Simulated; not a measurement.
Reaction (atomization): `F/C=[C]1\[O][GeH2]1` → 2 C• + F• + Ge• + 3 H• + O•

Gas-phase electronic energies from the program, PBE0-D4/def2-TZVP geometries. CCSD(T)/CBS adds triple-zeta CCSD(T) − MP2 to the extrapolated MP2 energy (def2 sets, frozen cores). This one scheme is used for every species, atoms too. DFT in def2-TZVPP. B3LYP here is the variant with VWN-RPA as its local correlation; programs differ in this. Open shells (•) are unrestricted, without spin–orbit coupling. Spin–orbit coupling would lower the free atoms: a little for C, F, O; clearly for Ge. Bonds to Ge are less sure, by a few kJ/mol each and by 10 to 20 or more in all where they break to atoms, as the def2 sets lack core-valence functions. Scalar relativity is left out up to krypton.

`F/C=[C]1\[O][GeH2]1`:

Cartesian coordinates in Å:
```
F 2.539 0.590 -0.617
C 1.236 0.897 -0.513
C 0.345 0.032 -0.067
O 0.381 -1.252 0.376
Ge -1.352 -0.551 0.411
H 0.988 1.902 -0.824
H -1.871 -0.384 1.834
H -2.265 -1.233 -0.599
```

| level | ΔE (kJ/mol) |
| --- | --- |
| ωB97X-V | 2929.4 |
| r2SCAN | 2948.5 |
| B3LYP | 2880.6 |
| HF/def2-TZVPP | 1897.5 |
| SCS-MP2/def2-TZVPP | 2884.1 |
| CCSD(T)/def2-TZVPP | 2839.0 |
| HF/def2-QZVPP | 1902.8 |
| MP2/def2-QZVPP | 2986.3 |

Q: What does CCSD(T)/CBS give? (Estimate.)

A: Computed: +2923.2 kJ/mol. The listed levels differ from it by 6.2, 25.3, -42.6, -1025.7, -39.1, -84.2, -1020.4, 63.1 kJ/mol.

Largest T1 diagnostic among the species: 0.016.

The D4 term adds +24.4 kJ/mol with B3LYP and +12.6 kJ/mol with PBE0; it sums over pairs of atoms, weighted by their polarisabilities, and B3LYP, whose exchange is more repulsive, gets the larger term. In def2-TZVPP, CCSD(T) changes the Hartree–Fock value by +941.5 kJ/mol (the triples alone add +76.4 kJ/mol) and MP2 changes it by +1038.6 kJ/mol; breaking electron pairs costs correlation energy, which Hartree–Fock lacks. From PBE to PBE0 (25 % exact exchange), in def2-TZVPP and without D4, ΔE moves by −116.5 kJ/mol: exact exchange takes away binding that semilocal exchange gives to molecules.

For atomizations the MP2-based limit and the directly extrapolated one differ by several kJ/mol either way, and by 10 to 25 for some Ge, Se and Sn compounds, so smaller differences from it don't rank the levels.

Wall times of runs on species here (8 atoms): PBE0-D4/def2-TZVPP single point, 2.6 s; wB97X-V/def2-TZVPP single point, 6.5 s; MP2/def2-QZVPP single point, 16 s; PBE0-D4/def2-TZVP relaxation, 27 s; CCSD(T)/def2-TZVPP single point, 2 min. They ran on 4 threads of Arm Neoverse V2. The hosts were shared, and the program was a development build.
